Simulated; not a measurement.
Input:
A basis named .json is the Basis Set Exchange file of that set.

Input:
```yaml
crystal:
  periodic: [false, false, false]
  atoms:
    - {symbol: S, position_ang: [-0.00363453, -0.14274570, -1.42474196]}
    - {symbol: H, position_ang: [0.98044135, 0.77796694, -1.50922476]}
    - {symbol: H, position_ang: [-0.97661241, 0.79001560, -1.50559534]}
    - {symbol: S, position_ang: [0.00497619, 0.14272871, 1.42473961]}
    - {symbol: H, position_ang: [0.96571839, -0.80260516, 1.50581212]}
    - {symbol: H, position_ang: [-0.99101385, -0.76510562, 1.50904562]}
basis:
  gaussian:
    orbitals: aug-cc-pV_D+d_Z.json
magnetization: {spin_polarized: false}
correlation: {method: ccsd_t, electrons: outside_noble_gas}
```

Q: What final total energy does it print?

A: -797.74595 Eh (CCSD(T)/aug-cc-pV(D+d)Z). The basis has 100 functions.

This state (charge 0, singlet) is run at the relaxed geometry of the species with charge 1 and multiplicity 2.
